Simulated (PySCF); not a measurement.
## Np⁹¹⁺: ionisation energy

Np⁹¹⁺ 1s2 (1S) → Np⁹²⁺ 1s1 (2S), as a difference of total energies. Calculation: PySCF 2.14, in an even-tempered Gaussian basis (16 s from 340 bohr⁻², ratio 2.2; 7 p from 520 bohr⁻², ratio 2.4; 4 d from 1500 bohr⁻², ratio 2.4; 3 f from 2300 bohr⁻², ratio 2.4; 3 g from 3500 bohr⁻², ratio 2.4); the spin-free X2C one-electron Hamiltonian (Gaussian nucleus). Correlated levels: nothing frozen; virtual orbitals above 40 to 60 times the deepest correlated orbital energy dropped. The calculations carry no spin-orbit coupling.

| method | ionisation energy (eV) |
| --- | --- |
| UHF | 133330.7 |
| LDA | 133210.0 |
| PBE | 133361.8 |
| PBE0 | 133354.2 |
| r2SCAN | 133357.8 |
| revPBE | 133379.6 |
| TPSS | 133360.9 |
| MP2 (all electrons) | 133333.4 |
| SCS-MP2 (all electrons) | 133333.9 |

Question: How much does correlation contribute at MP2 (all electrons)?

Answer: 133333.4 − (133330.7) = 2.7 eV, measured against UHF.

For this ion Breit and QED terms and the two-electron picture change, all absent here, outweigh the differences among the correlated methods.

For comparison: 132911 ± 3 eV (theoretical estimate listed by NIST; NIST Atomic Spectra Database, ionization energies).
